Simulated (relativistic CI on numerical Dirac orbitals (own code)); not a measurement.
**Level scheme of Np37+**

These numbers are calculated, not measured: Dirac-Coulomb-Breit CI, orbitals from a KLI potential per configuration, QED by a radiative potential, unscaled Slater integrals (own radial code, finite nucleus).

Configuration list (outside the closed core [Ar] 3d10): 4s²4p⁶4d¹⁰4f¹⁰, 4s²4p⁶4d⁹4f¹¹, 4s²4p⁶4d¹⁰4f⁹5s, 4s²4p⁶4d⁸4f¹², 4s²4p⁶4d¹⁰4f⁸5s², 4s²4p⁵4d¹⁰4f¹¹, 4s4p⁶4d¹⁰4f¹¹, 4s²4p⁴4d¹⁰4f¹², 4s²4p⁶4d¹⁰4f⁹6s, 4p⁶4d¹⁰4f¹², 4s4p⁶4d⁹4f¹², 4s4p⁵4d¹⁰4f¹², 4p⁶4d¹⁰4f¹¹5s. Levels of other configurations are missing.

The lowest level is 4s²4p⁶4d¹⁰4f¹⁰ ⁵I8, with 61 % of that term; Hund's rules for 4s²4p⁶4d¹⁰4f¹⁰ give ⁵I with J = 8, in agreement.

```
No.   Configuration  Term   J  E (cm⁻¹)   %  Next component (%)
  1  4s²4p⁶4d¹⁰4f¹⁰    ⁵I   8         0  61               32 ³K
  2  4s²4p⁶4d¹⁰4f¹⁰    ³G   5     47080  47               21 ⁵F
  3  4s²4p⁶4d¹⁰4f¹⁰    ³D   2     54872  30               24 ³P
  4  4s²4p⁶4d¹⁰4f¹⁰    ³H   6     72833  47               23 ⁵G
  5  4s²4p⁶4d¹⁰4f¹⁰    ³F   4     86606  48               24 ⁵F
  6  4s²4p⁶4d¹⁰4f¹⁰    ⁵I   7     92611  81               17 ³K
  7  4s²4p⁶4d¹⁰4f¹⁰    ³F   4     94329  35               25 ¹G
  8  4s²4p⁶4d¹⁰4f¹⁰    ¹D   2    123362  25               18 ³P
  9  4s²4p⁶4d¹⁰4f¹⁰    ⁵I   8    124073  31               23 ¹L
 10  4s²4p⁶4d¹⁰4f¹⁰    ⁵F   5    134834  35               26 ³H
 11  4s²4p⁶4d¹⁰4f¹⁰    ³G   4    139837  36               25 ⁵F
 12  4s²4p⁶4d¹⁰4f¹⁰    ⁵G   6    142452  50               30 ⁵I
 13  4s²4p⁶4d¹⁰4f¹⁰    ⁵F   3    148122  49               28 ³D
 14  4s²4p⁶4d¹⁰4f¹⁰    ³D   1    149176  52               30 ⁵F
 15  4s²4p⁶4d¹⁰4f¹⁰    ³F   2    153441  37               30 ⁵S
 16  4s²4p⁶4d¹⁰4f¹⁰    ³L   9    155212  81               19 ³M
 17  4s²4p⁶4d¹⁰4f¹⁰    ⁵G   5    161084  47               26 ⁵F
 18  4s²4p⁶4d¹⁰4f¹⁰    ³I   7    167678  41               31 ³K
 19  4s²4p⁶4d¹⁰4f¹⁰    ⁵D   4    174835  31               17 ⁵I
 20  4s²4p⁶4d¹⁰4f¹⁰    ³F   3    175123  42               30 ⁵G
 21  4s²4p⁶4d¹⁰4f¹⁰    ³M  10    178521  87               13 ¹N
 22  4s²4p⁶4d¹⁰4f¹⁰    ³P   0    187648  58               25 ⁵D
 23  4s²4p⁶4d¹⁰4f¹⁰    ³K   6    189029  30               26 ³H
 24  4s²4p⁶4d¹⁰4f¹⁰    ³I   5    195212  26               25 ¹H
 25  4s²4p⁶4d¹⁰4f¹⁰    ⁵D   3    198132  38               35 ³F
 26  4s²4p⁶4d¹⁰4f¹⁰    ³H   4    206533  35               33 ¹G
 27  4s²4p⁶4d¹⁰4f¹⁰    ³P   2    208409  28               17 ⁵D
 28  4s²4p⁶4d¹⁰4f¹⁰    ³H   6    208679  35               32 ³I
 29  4s²4p⁶4d¹⁰4f¹⁰    ¹L   8    211421  41               27 ³K
 30  4s²4p⁶4d¹⁰4f¹⁰    ⁵I   6    211946  48               25 ³H
 31  4s²4p⁶4d¹⁰4f¹⁰    ¹K   7    225351  47               30 ³K
 32  4s²4p⁶4d¹⁰4f¹⁰    ³P   1    226243  50               36 ⁵D
 33  4s²4p⁶4d¹⁰4f¹⁰    ³F   2    230278  61               11 ¹D
 34  4s²4p⁶4d¹⁰4f¹⁰    ⁵I   5    232121  32               28 ⁵G
 35  4s²4p⁶4d¹⁰4f¹⁰    ³G   3    234322  42               34 ³F
 36  4s²4p⁶4d¹⁰4f¹⁰    ¹G   4    236942  30               28 ³G
 37  4s²4p⁶4d¹⁰4f¹⁰    ⁵F   2    245637  57               31 ¹D
 38  4s²4p⁶4d¹⁰4f¹⁰    ¹G   4    247346  27               21 ⁵I
 39  4s²4p⁶4d¹⁰4f¹⁰    ³K   8    248399  36               33 ³M
 40  4s²4p⁶4d¹⁰4f¹⁰    ³H   5    251532  52               23 ³G
 41  4s²4p⁶4d¹⁰4f¹⁰    ³I   7    253019  47               24 ³L
 42  4s²4p⁶4d¹⁰4f¹⁰    ³G   3    257550  35               21 ³D
 43  4s²4p⁶4d¹⁰4f¹⁰    ³P   1    261728  41               31 ⁵D
 44  4s²4p⁶4d¹⁰4f¹⁰    ⁵S   2    263315  27               23 ¹D
 45  4s²4p⁶4d¹⁰4f¹⁰    ⁵G   4    264585  53               25 ³F
 46  4s²4p⁶4d¹⁰4f¹⁰    ³G   4    270593  31               17 ⁵D
 47  4s²4p⁶4d¹⁰4f¹⁰    ³M   9    270715  81               19 ³L
 48  4s²4p⁶4d¹⁰4f¹⁰    ³P   0    271094  76               22 ⁵D
 49  4s²4p⁶4d¹⁰4f¹⁰    ³K   6    274289  51               39 ³H
 50  4s²4p⁶4d¹⁰4f¹⁰    ³F   2    286551  36               15 ³D
 51  4s²4p⁶4d¹⁰4f¹⁰    ⁵D   3    287191  44               17 ³F
 52  4s²4p⁶4d¹⁰4f¹⁰    ¹L   8    291265  41               38 ³K
 53  4s²4p⁶4d¹⁰4f¹⁰    ³I   5    291673  43               29 ³H
 54  4s²4p⁶4d¹⁰4f¹⁰    ³K   7    291738  47               35 ³L
 55  4s²4p⁶4d¹⁰4f¹⁰    ³G   4    298278  38               34 ³F
 56  4s²4p⁶4d¹⁰4f¹⁰    ³I   6    300573  64               23 ³H
 57  4s²4p⁶4d¹⁰4f¹⁰    ³G   3    309331  42               35 ³F
 58  4s²4p⁶4d¹⁰4f¹⁰    ³H   5    310255  44               27 ³G
 59  4s²4p⁶4d¹⁰4f¹⁰    ¹I   6    311663  51               18 ³H
 60  4s²4p⁶4d¹⁰4f¹⁰    ³F   4    314504  31               30 ³H
 61  4s²4p⁶4d¹⁰4f¹⁰    ⁵D   2    316847  47               23 ³P
 62  4s²4p⁶4d¹⁰4f¹⁰    ¹N  10    322154  87               13 ³M
 63  4s²4p⁶4d¹⁰4f¹⁰    ³D   2    322957  35               26 ³F
 64  4s²4p⁶4d¹⁰4f¹⁰    ³F   3    327272  54               30 ³G
 65  4s²4p⁶4d¹⁰4f¹⁰    ¹L   8    333202  43               29 ³K
 66  4s²4p⁶4d¹⁰4f¹⁰    ³H   5    335431  48               14 ³G
 67  4s²4p⁶4d¹⁰4f¹⁰    ³K   6    335689  52               36 ³H
 68  4s²4p⁶4d¹⁰4f¹⁰    ³D   1    337400  59               38 ³P
 69  4s²4p⁶4d¹⁰4f¹⁰    ³H   4    338464  42               31 ³G
 70  4s²4p⁶4d¹⁰4f¹⁰    ³P   0    347285  67               24 ⁵D
```

Energies count from the lowest computed level.

The mean weight of the leading LS term, summed over parents, in these 70 levels is 46 %, and that of the leading jj configuration (from the same eigenvectors) 81 %, so the LS labels are nominal.

At this charge energies of transitions that change n are usually good to better than 1 %, and those within a shell (Δn = 0) to a few per cent. Terms inside the open d or f shell come out too wide with unscaled integrals, by 10 to 20 % near the neutral atom and by less at high charge.

LS names give the leading component of a level, which can be under half, so a name can repeat, a term be missing and a line seem to break the LS rules.

The calculation behind this took 1.3 s on one thread (processor not recorded).
